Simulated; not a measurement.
**What each rung costs, and what it gives**

Saddle point of C₂H₇Cl₂NSi, singlet (C₂H₇N (CNC) + SiCl₂ → C₂H₇Cl₂NSi (CN(C)[SiH](Cl)Cl); bonds formed: Si1–H4; dative contacts that become bonds: Si1–N5; bonds broken: H4–N5), PBE0-D4/def2-TZVP structure:

Si1  (-0.817, -1.578, -0.425)
Cl2  (0.857, -2.749, -0.871)
Cl3  (-1.666, -1.139, -2.268)
H4  (-1.379, -0.572, 0.701)
N5  (-0.219, 0.069, 0.146)
C6  (0.741, -0.021, 1.232)
C7  (-0.139, 1.300, -0.617)
H8  (1.761, -0.113, 0.847)
H9  (0.678, 0.859, 1.878)
H10  (0.528, -0.916, 1.828)
H11  (-0.947, 1.339, -1.346)
H12  (0.813, 1.358, -1.156)
H13  (-0.212, 2.162, 0.051)
(Å)

Barriers are electronic and count from the start structure reached by relaxing down the imaginary mode.

Basis: as named in each row; cores frozen in the correlated methods. B3LYP uses VWN-RPA correlation. Extrapolation: Hartree–Fock as exp(−7.88 √X), correlation as X^−2.97.

Times are rough, for one single point on 2 threads of a shared host (AMD EPYC 7R13), with one NVIDIA H100 (or a share of it) where marked.

The estimate by CCSD(T) at an estimated basis limit (MP2 extrapolated from triple and quadruple zeta, plus CCSD(T) − MP2 in triple zeta) is 1.919 eV.

```json
{"method": "HF", "basis": "STO-3G", "time (s)": "under 1", "barrier (eV)": "3.764", "method less estimate": "1.845"}
{"method": "PBE-D4", "basis": "STO-3G", "time (s)": "under 1", "barrier (eV)": "2.127", "method less estimate": "0.208"}
{"method": "SPW92", "basis": "def2-SVP", "time (s)": "1", "barrier (eV)": "1.554", "method less estimate": "-0.365"}
{"method": "B3LYP-D4", "basis": "6-31G", "time (s)": "2", "barrier (eV)": "2.557", "method less estimate": "0.638"}
{"method": "PBE-D4", "basis": "def2-SVP", "time (s)": "2", "barrier (eV)": "1.683", "method less estimate": "-0.236"}
{"method": "PBE0-D4", "basis": "def2-SVP", "time (s)": "2", "barrier (eV)": "1.910", "method less estimate": "-0.010"}
{"method": "SPW92", "basis": "def2-TZVPP", "time (s)": "3", "barrier (eV)": "1.492", "method less estimate": "-0.427"}
{"method": "PBE-D4", "basis": "def2-TZVPP", "time (s)": "5", "barrier (eV)": "1.614", "method less estimate": "-0.305"}
{"method": "BLYP-D4", "basis": "def2-TZVPP", "time (s)": "5", "barrier (eV)": "1.750", "method less estimate": "-0.169"}
{"method": "B3LYP-D4", "basis": "def2-TZVPP", "time (s)": "8", "barrier (eV)": "1.897", "method less estimate": "-0.022"}
{"method": "BHLYP-D4", "basis": "def2-TZVPP", "time (s)": "8", "barrier (eV)": "2.150", "method less estimate": "0.230"}
{"method": "MP2", "basis": "def2-QZVPP", "time (s)": "9 (H100)", "barrier (eV)": "1.800", "method less estimate": "-0.119"}
{"method": "PBE0-D4", "basis": "def2-TZVPP", "time (s)": "9", "barrier (eV)": "1.820", "method less estimate": "-0.100"}
{"method": "wB97M-V", "basis": "def2-SVP", "time (s)": "10", "barrier (eV)": "2.080", "method less estimate": "0.160"}
{"method": "CAM-B3LYP-D4", "basis": "def2-TZVPP", "time (s)": "10", "barrier (eV)": "1.967", "method less estimate": "0.048"}
{"method": "r2SCAN-D4", "basis": "def2-TZVPP", "time (s)": "10", "barrier (eV)": "1.646", "method less estimate": "-0.273"}
{"method": "r2SCAN0-D4", "basis": "def2-TZVPP", "time (s)": "12", "barrier (eV)": "1.839", "method less estimate": "-0.080"}
{"method": "CCSD(T)", "basis": "def2-TZVPP", "time (s)": "12 (H100)", "barrier (eV)": "1.939", "method less estimate": "0.020"}
{"method": "RPA on PBE", "basis": "def2-TZVPP", "time (s)": "13", "barrier (eV)": "1.915", "method less estimate": "-0.004"}
{"method": "wB97X-V", "basis": "def2-TZVPP", "time (s)": "17", "barrier (eV)": "1.974", "method less estimate": "0.055"}
{"method": "B97M-V", "basis": "def2-TZVPP", "time (s)": "18", "barrier (eV)": "1.763", "method less estimate": "-0.156"}
{"method": "B2PLYP", "basis": "def2-TZVPP", "time (s)": "18", "barrier (eV)": "1.861", "method less estimate": "-0.058"}
{"method": "PBE-QIDH", "basis": "def2-TZVPP", "time (s)": "18", "barrier (eV)": "1.896", "method less estimate": "-0.023"}
{"method": "CCSD(T)", "basis": "def2-SVP", "time (s)": "19", "barrier (eV)": "2.083", "method less estimate": "0.164"}
{"method": "wB97M-V", "basis": "def2-TZVPP", "time (s)": "20", "barrier (eV)": "2.021", "method less estimate": "0.102"}
```

All methods are single points on the PBE0-D4 structures.

T1 diagnostic: at most 0.013. The restricted Hartree–Fock reference is unstable towards an unrestricted one at one or more of these structures.

Losses and insertions of silylenes and their heavier kin drive the gas-phase chemistry of silicon and germanium vapour deposition.
